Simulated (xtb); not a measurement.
C₆H₁₄B, charge +1, singlet, at the geometry of the source list (a state made from the parent by changing its charge); GFN0-xTB (xtb).

xtb was given this input:
```
$ xtb mol.xyz --gfn 0 --chrg 1 --json

# file mol.xyz
21

C     -1.15650000     1.72740000     0.33810000
C     -1.16410000     1.34330000    -0.96890000
B      0.07770000     0.20820000    -0.11650000
C     -0.43050000    -1.16540000     0.36340000
C     -1.90980000    -1.55100000     0.26410000
C      1.54000000     0.64170000    -0.36040000
C      2.63050000    -0.28080000     0.20100000
H     -0.56190000     2.56210000     0.68120000
H     -1.83810000     1.30390000     1.06240000
H     -0.62500000     1.91100000    -1.71430000
H     -1.90660000     0.65070000    -1.34340000
H      0.16300000    -1.96140000    -0.10250000
H     -0.13240000    -1.24440000     1.42240000
H     -2.21090000    -1.64960000    -0.77680000
H     -2.07500000    -2.51360000     0.74140000
H     -2.56120000    -0.82790000     0.74810000
H      1.70730000     0.70570000    -1.44610000
H      1.73500000     1.66410000    -0.01920000
H      3.61380000     0.11140000    -0.03870000
H      2.54880000    -0.35590000     1.27990000
H      2.55560000    -1.27930000    -0.21540000
```

Problem. What does xtb print? Leave out banner, timings and long lists.

Solution. 
```
   ID    Z sym.   atoms
    1    6 C      1, 2, 4-7
    2    5 B      3
    3    1 H      8-21

           -------------------------------------------------
          |                Calculation Setup                |
           -------------------------------------------------

molecular fragmentation (1/2 indicates fragments):
111112211111111122222
# atoms in fragment 1/2:    14     7
 fragment masses (1/2) :       67.93       29.06
CMA distance (Bohr)    :   5.923
constraining FC (au)   :  0.0500

           -------------------------------------------------
          |                 G F N 0 - x T B                 |
           -------------------------------------------------

          ...................................................
          :                      SETUP                      :
          :.................................................:
          :  # basis functions                  56          :
          :  # atomic orbitals                  56          :
          :  # shells                           42          :
          :  # electrons                        40          :
          :  electronic temp.          300.0000000     K    :
          :  accuracy                    1.0000000          :
          :  -> integral cutoff          0.2500000E+02      :
          :  -> integral neglect         0.1000000E-07      :
          ...................................................

         :::::::::::::::::::::::::::::::::::::::::::::::::::::
         ::                     SUMMARY                     ::
         :::::::::::::::::::::::::::::::::::::::::::::::::::::
         :: total energy             -20.092635807877 Eh    ::
         :: gradient norm              0.048700762634 Eh/a0 ::
         :: HOMO-LUMO gap              3.546442142886 eV    ::
         ::.................................................::
         :: H0 energy                -21.729812468375 Eh    ::
         :: repulsion energy           0.369733914771 Eh    ::
         :: electrostat energy         1.302680110344 Eh    ::
         :: -> Gsolv                   0.000000000000 Eh    ::
         ::    -> Gsasa                0.000000000000 Eh    ::
         ::    -> Gshift               0.000000000000 Eh    ::
         :: dispersion energy         -0.006013383699 Eh    ::
         :: short-range corr.         -0.029223980919 Eh    ::
         :: add. restraining           0.000000000000 Eh    ::
         :: total charge               1.000000000000 e     ::
         :::::::::::::::::::::::::::::::::::::::::::::::::::::

           -------------------------------------------------
          |                Property Printout                |
           -------------------------------------------------

    * Orbital Energies and Occupations

         #    Occupation            Energy/Eh            Energy/eV
      -------------------------------------------------------------
         1        2.0000           -0.6332748             -17.2323
       ...           ...                  ...                  ...
         8        2.0000           -0.5529686             -15.0470
         9        2.0000           -0.5475724             -14.9002
        10        2.0000           -0.5385106             -14.6536
        11        2.0000           -0.5344931             -14.5443
        12        2.0000           -0.5278046             -14.3623
        13        2.0000           -0.5067536             -13.7895
        14        2.0000           -0.5051535             -13.7459
        15        2.0000           -0.5023458             -13.6695
        16        2.0000           -0.4972589             -13.5311
        17        2.0000           -0.4948068             -13.4644
        18        2.0000           -0.4884086             -13.2903
        19        2.0000           -0.4542560             -12.3609
        20        2.0000           -0.4485299             -12.2051 (HOMO)
[...]
        56                          0.5091382              13.8544
      -------------------------------------------------------------
                  HL-Gap            0.1303294 Eh            3.5464 eV
             Fermi-level            0.0000000 Eh            0.0000 eV

     #   Z          covCN         q      C6AA      α(0)
     1   6 C        3.318    -0.206    33.009     9.145
     2   6 C        3.530    -0.129    26.917     7.686
     3   5 B        2.991    -0.042    37.754    10.002
     4   6 C        3.724    -0.067    24.489     7.150
     5   6 C        3.749    -0.410    33.023     8.294
     6   6 C        3.724    -0.081    24.780     7.192
     7   6 C        3.750    -0.411    33.055     8.298
     8   1 H        0.926     0.177     1.225     1.731
     9   1 H        0.926     0.167     1.281     1.770
    10   1 H        0.926     0.154     1.363     1.825
    11   1 H        0.925     0.149     1.402     1.851
    12   1 H        0.924     0.124     1.583     1.967
    13   1 H        0.923     0.126     1.566     1.957
    14   1 H        0.925     0.194     1.127     1.660
    15   1 H        0.925     0.206     1.069     1.617
    16   1 H        0.925     0.187     1.169     1.691
    17   1 H        0.923     0.133     1.511     1.922
    18   1 H        0.924     0.130     1.533     1.936
    19   1 H        0.925     0.209     1.053     1.605
    20   1 H        0.925     0.198     1.108     1.646
    21   1 H        0.925     0.193     1.137     1.668

 Mol. C6AA /au·bohr⁶  :       2950.611095
 Mol. C8AA /au·bohr⁸  :      71653.235451
 Mol. α(0) /au        :         82.614507

Wiberg/Mayer (AO) data.
largest (>0.10) Wiberg bond orders for each atom

 ---------------------------------------------------------------------------
     #   Z sym  total        # sym  WBO       # sym  WBO       # sym  WBO
 ---------------------------------------------------------------------------
     1   6 C    3.945 --     2 C    1.717     8 H    0.980     9 H    0.977
                             3 B    0.257
     2   6 C    3.982 --     1 C    1.717    10 H    0.978    11 H    0.974
                             3 B    0.309
     3   5 B    2.624 --     4 C    0.969     6 C    0.966     2 C    0.309
                             1 C    0.257
     4   6 C    3.906 --     5 C    1.021     3 B    0.969    12 H    0.961
                            13 H    0.952
     5   6 C    3.979 --     4 C    1.021    15 H    0.983    14 H    0.981
                            16 H    0.980
     6   6 C    3.909 --     7 C    1.016     3 B    0.966    18 H    0.966
                            17 H    0.956
     7   6 C    3.978 --     6 C    1.016    19 H    0.984    20 H    0.982
                            21 H    0.981
     8   1 H    0.985 --     1 C    0.980
     9   1 H    0.982 --     1 C    0.977
    10   1 H    0.984 --     2 C    0.978
    11   1 H    0.980 --     2 C    0.974
    12   1 H    0.986 --     4 C    0.961
    13   1 H    0.988 --     4 C    0.952
    14   1 H    0.983 --     5 C    0.981
    15   1 H    0.984 --     5 C    0.983
    16   1 H    0.979 --     5 C    0.980
    17   1 H    0.987 --     6 C    0.956
    18   1 H    0.985 --     6 C    0.966
    19   1 H    0.983 --     7 C    0.984
    20   1 H    0.984 --     7 C    0.982
    21   1 H    0.982 --     7 C    0.981
 ---------------------------------------------------------------------------

Topologies differ in total number of bonds
Writing topology from bond orders to xtbtopo.mol

 dipole moment from electron density (au)
     X       Y       Z
  -0.9944   1.6469  -0.3087  total (Debye):    4.952

           -------------------------------------------------
          | TOTAL ENERGY              -20.092635807877 Eh   |
          | GRADIENT NORM               0.048700762634 Eh/α |
          | HOMO-LUMO GAP               3.546442142886 eV   |
           -------------------------------------------------

normal termination of xtb
```
